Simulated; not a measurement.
Values are calculated unless marked as measured or tabulated.
Po XLVII, 38 electrons, occupied as [Kr] 4d2 (the NIST ground configuration).

Level of theory: scalar-relativistic Kohn-Sham, HCTH/407, spin-polarised, spherical densities, point nucleus; open shells are filled with parallel spins first (spin-orbit coupling, left out, can overturn this in heavy ions) (a radial shooting solver on a logarithmic mesh with Libxc functionals).

Energy parts (eV):
| part | energy |
|---|---|
| total | -564626.40 |
| kinetic | 648373.47 |
| electron-nucleus | -1320896.01 |
| Hartree | 116550.50 |
| exchange-correlation | -8654.37 |

Orbitals (lengths in bohr, moments of r in powers of bohr; r(90%) holds 90 % of the orbital's charge):
orbital,occ.,eigenvalue (eV),r(90%),<r^2>
1s up,1,-95551.18,0.0285,0.0003354
1s down,1,-95551.07,0.0285,0.0003354
2s up,1,-19130.54,0.102,0.005064
2s down,1,-19127.53,0.102,0.005063
2p up,3,-16657.16,0.0973,0.004350
2p down,3,-16654.61,0.0973,0.004349
3s up,1,-6299.701,0.244,0.03179
3s down,1,-6297.961,0.244,0.03177
3p up,3,-5591.817,0.251,0.03287
3p down,3,-5589.873,0.251,0.03284
3d up,5,-4913.728,0.234,0.02694
3d down,5,-4911.070,0.234,0.02692
4s up,1,-2902.525,0.476,0.1273
4s down,1,-2894.355,0.476,0.1274
4p up,3,-2641.341,0.497,0.1377
4p down,3,-2633.349,0.498,0.1379
4d up,2,-2372.858,0.503,0.1370
4d down,0,-2364.847,0.503,0.1372

The highest occupied level is 4d up at -2372.9 eV. Spin moment in Bohr magnetons: 2. The density falls to 0.001 e/bohr^3 at r = 0.92 bohr. For comparison, the ionisation energy in NIST's Atomic Spectra Database is 2414 eV (theoretical). In exact Kohn-Sham theory the highest level is minus the ionisation energy; the functional's error, spin-orbit coupling or QED terms that a run lacks, the filling of open shells and the uncertainty of a tabulated value can all part the two. Summed over all electrons, <r^2> = 1.922 bohr^2, which gives a Langevin (diamagnetic) susceptibility term of -1.52 x 10^-6 cm^3/mol.

Run time: the calculation behind this needed 0.2 s on one thread (processor not recorded).
